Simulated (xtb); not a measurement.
xtb input:

```bash
xtb mol.xyz --gfn 1 --sp --chrg 0 --uhf 0
```
mol.xyz:
```
4

Sn     0.09740211    -0.03165400    -0.02386111
O      1.78791550    -0.58104164    -0.43799501
F     -0.94730905    -0.26704864     1.55563318
F     -1.18307202     0.95938567    -1.03374258
```

Question: Which total energy does the run end on?

Answer: -17.40254 Eh (GFN1-xTB).
